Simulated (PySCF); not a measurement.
Compound: C5H2F3 (doublet state).
Cartesian coordinates in Å at the GFN2-xTB level; atoms count from 1:
```
atom  x, y, z in Å
C1    -2.6311    0.1631    0.5740
C2    -1.3384   -0.0813    0.3818
C3    -0.1291   -0.2723    0.2104
C4     1.1982   -0.5579    0.0040
F5     1.5370   -1.8231   -0.3325
C6     2.2069    0.3448    0.1111
F7     2.0089    1.6154    0.4363
F8     3.4891    0.0882   -0.0849
H9    -3.3605   -0.6195    0.4644
H10   -2.9723    1.1472    0.8417
```

The hyperfine couplings belong to this conformer and change with its torsions.

Identity: `[CH2]C#CC(F)=C(F)F` [radical].

Method used: PySCF, UKS B3LYP, pcH-1 on C F H, non-relativistic, mean-field spin-orbit, GIAO. Geometry: GFN2-xTB; no solvent, vibrations or thermal averaging. A GFN2-xTB geometry isn't a minimum of the functional, and hyperfine couplings can be far from their values at a DFT geometry. The SCF solution wasn't tested for stability. ⟨S²⟩ is 0.789 where a pure state has 0.75.

Largest spin populations (Mulliken): C1 (+0.62), C3 (+0.46), C6 (+0.34) and C2 (-0.24). Three atoms exceed +0.15. The positive populations add up to 1.47 and the negative ones to -0.47, together 2S = 1. The angles at C1 add up to 360.0°, so it is planar.

(1) Find Q in a(H) = Q·ρ(C) for the protons on the planar carbons that carry spin.

## Answers

(1) 
```csv
H,C,ρ(C),a(H) (G),a/ρ (G)
H9,C1,+0.620,-15.12,-24.4
H10,C1,+0.620,-15.19,-24.5
```

These protons share one ρ (within 0.01), so their mean ratio, Q = -24.5 G, is no test of linearity.

Couplings in gauss use g_iso = 2.0031.

Timing: the PySCF run behind this (10 atoms in its input) needed 32 s on one thread of Arm Neoverse V2, with a peak memory of 0.81 GiB. The host was shared with other jobs.
